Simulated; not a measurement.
Input (PBE/def2-TZVPD):

Input:
```yaml
crystal:
  periodic: [false, false, false]
  atoms:
    - {symbol: Sn, position_ang: [-0.00000000, -0.00000000, -0.28788838]}
    - {symbol: F, position_ang: [0.00000000, 0.00000000, 1.59937991]}
basis:
  gaussian:
    orbitals: def2-TZVPD
hamiltonian:
  xc: {name: PBE}
total_charge: 1
magnetization: {spin_polarized: true, initial_magnetization: 2}
```

End of the output:

```
WARN dft: RAYON_NUM_THREADS=1 ignored (pool sized by the plan → 1); use --threads N
Functional definition: PBE
integrals: 0.02 GiB planned
601 factors; their error is unknown
mean field: 0.25 GiB planned
mean field evaluation 1: about -8513.2061 eV, gradient 8.5e1 eV
mean field evaluation 2: about -8186.7857 eV, gradient 1.9e2 eV
mean field evaluation 4: about -8535.1451 eV, gradient 1.5e1 eV
mean field evaluation 8: about -8535.6949 eV, gradient 1.2e-1 eV
mean field evaluation 16: about -8535.6906 eV, gradient 3.1e-5 eV
mean field evaluation 32: about -8533.2642 eV, gradient 9.3e-4 eV
mean field evaluation 64: about -8530.9253 eV, gradient 2.4e1 eV
mean field -8535.69064824 eV, -313.6808456239 hartree, gradient 3.1e-5 eV, S^2 2.002719; 4 other end points of the search recorded, 0 dependent functions left out
reference -8535.69069280 eV, -313.6808472613 hartree; 16, 14 occupied and 80, 82 virtual orbitals, 601 factors
Total energy: -8535.69069280 eV, -313.6808472613 hartree
```
